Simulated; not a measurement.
Results of a calculation; reference values are marked as such.
Fm4+, configuration [Xe] 4f14 5d10 5f10 6s1 6p6 6d1 (not the ground configuration). Code: a radial shooting solver on a logarithmic mesh with Libxc functionals. Model: Dirac Kohn-Sham, BLYP, spin-unpolarised, spherical densities, point nucleus; open shells fill j = l - 1/2 first.

Normalised radial functions P(r) = r R(r) (large component), r in bohr:

```
   r/bohr * 6s1/2, o 5f7/2, + 7s1/2 (the largest magnitude, 1.03, reaches the edge; | marks zero, & curves that meet)
0.0005824                             o+*
0.0009263                             o+*
 0.001473                             o+ *
 0.002343                             o + *
 0.003726                             o + *
 0.005926                             o + *
  0.00935                             o+*
  0.01487                            *&
  0.02365                        *  + o
  0.03762                        *  + |o
  0.05983                             |+&
  0.09515                             |   + o *
   0.1513                           *+|            o
   0.2388                  *     +    |             o
   0.3797                            o|    +     *
   0.6039      o                      | +    *
   0.9605  o*              +          |
    1.528        *     o              |  +
    2.429                         &   |                  +
    3.864                             &         +
    6.096                             &+
```

6s1/2: eigenvalue -107.90 eV, 5 radial nodes at r = 0.0131, 0.0551, 0.142, 0.311, 0.661 bohr, <r> = 1.22 bohr, 90 % of the charge inside 1.72 bohr. 5f7/2: eigenvalue -53.512 eV, 1 radial node at r = 0.373 bohr, <r> = 1.03 bohr, 90 % of the charge inside 1.60 bohr. 7s1/2 (empty): eigenvalue -35.474 eV, 6 radial nodes at r = 0.0131, 0.0551, 0.142, 0.308, 0.641, 1.43 bohr, <r> = 2.69 bohr, 90 % of the charge inside 3.77 bohr.

Timing: the run behind this took 0.27 s of wall time on one thread (processor not recorded).
